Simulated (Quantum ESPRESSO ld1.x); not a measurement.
ld1.x (Quantum ESPRESSO 7.5) input

```
 &input
    atom='Cf',
    iswitch=1,
    rel=2,
    dft='PBE',
    config='[Ar] 4s0 3d0',
    rel_dist='average',
    lsmall=.true.,
    prefix='ld1',
    max_out_wfc=37,
    file_charge='ld1.rho',
 /
```

Command: `OMP_NUM_THREADS=1 ld1.x < ld1.in > ld1.out`

Output:

```
     Program LD1 v.7.5 starts

     --------------------------- All-electron run ----------------------------

     dirac relativistic calculation

     atomic number is 98.00
     dft =PBE   lsd =0 sic =0 latt =0  beta=0.20 tr2=1.0E-14
     Exchange-correlation= PBE
                           (   1   4   3   4   0   0   0)
     mesh =2149 r(mesh) =  99.38811 a.u. xmin = -8.00 dx = 0.00800
     1 Ry =  13.60569312 eV, c = 137.03599908

     n l j   nl                  e(Ry)          e(Ha)          e(eV)
     Spin orbit split results
     1 0 0.5 1S 1( 2.00)    -10495.5817     -5247.7909   -142799.6644
     2 0 0.5 2S 1( 2.00)     -2430.3963     -1215.1982    -33067.2265
     2 1 0.5 2P 1( 2.00)     -2370.0811     -1185.0406    -32246.5963
     2 1 1.5 2P 1( 4.00)     -1976.7430      -988.3715    -26894.9592
     3 0 0.5 3S 1( 2.00)      -953.4091      -476.7045    -12971.7916
     3 1 0.5 3P 1( 2.00)      -930.7962      -465.3981    -12664.1278
     3 1 1.5 3P 1( 4.00)      -825.4553      -412.7276    -11230.8909
     4 0 0.5 4S 1( 0.00)      -498.5500      -249.2750     -6783.1176
     3 2 1.5 3D 1( 0.00)      -798.1471      -399.0736    -10859.3448
     3 2 2.5 3D 1( 0.00)      -776.2075      -388.1037    -10560.8406
     Averaged results
     1 0     1S 1( 2.00)    -10495.5817     -5247.7909   -142799.6644
     2 0     2S 1( 2.00)     -2430.3963     -1215.1982    -33067.2265
     2 1     2P 1( 6.00)     -2107.8557     -1053.9279    -28678.8382
     3 0     3S 1( 2.00)      -953.4091      -476.7045    -12971.7916
     3 1     3P 1( 6.00)      -860.5689      -430.2845    -11708.6365
     4 0     4S 1( 0.00)      -498.5500      -249.2750     -6783.1176
     3 2     3D 1( 0.00)      -784.9833      -392.4917    -10680.2423

     final scf error:  3.9E-15 reached in  30 iterations

     Etot =  -49789.751607 Ry,  -24894.875803 Ha, -677424.081034 eV

     Ekin =   67395.035889 Ry,   33697.517944 Ha,  916956.176317 eV
     Encl = -121026.414787 Ry,  -60513.207393 Ha,-1646648.259363 eV
     Eh   =    4378.077597 Ry,    2189.038798 Ha,   59566.780250 eV
     Exc  =    -536.450306 Ry,    -268.225153 Ha,   -7298.778238 eV

     normalization and overlap integrals

     s(1S/1S) =  1.000000  <r> =   0.0124  <r2> =    0.0002  r(max) =   0.0072
     s(1S/2S) = -0.000000
     s(1S/3S) = -0.000000
     s(1S/4S) =  0.000000
     s(2S/2S) =  1.000000  <r> =   0.0507  <r2> =    0.0031  r(max) =   0.0434
     s(2S/3S) = -0.000000
     s(2S/4S) = -0.000000
     s(2P/2P) =  1.000000  <r> =   0.0407  <r2> =    0.0021  r(max) =   0.0313
     s(2P/3P) =  0.000000
     s(2P/2P) =  1.000000  <r> =   0.0515  <r2> =    0.0032  r(max) =   0.0404
     s(2P/3P) =  0.000000
     s(3S/3S) =  1.000000  <r> =   0.1264  <r2> =    0.0184  r(max) =   0.1199
     s(3S/4S) =  0.000000
     s(3P/3P) =  1.000000  <r> =   0.1176  <r2> =    0.0162  r(max) =   0.1107
     s(3P/3P) =  1.000000  <r> =   0.1342  <r2> =    0.0209  r(max) =   0.1278
     s(4S/4S) =  1.000000  <r> =   0.2408  <r2> =    0.0656  r(max) =   0.2424
     s(3D/3D) =  1.000000  <r> =   0.1139  <r2> =    0.0150  r(max) =   0.0966
     s(3D/3D) =  1.000000  <r> =   0.1187  <r2> =    0.0162  r(max) =   0.1006

     ------------------------ End of All-electron run ------------------------
```

Run on one thread of a shared host, so times are rough (Intel(R) Xeon(R) Processor @ 2.60GHz): 0.48 s of CPU time, 1.3 s wall, 30 iterations on 2149 mesh points.
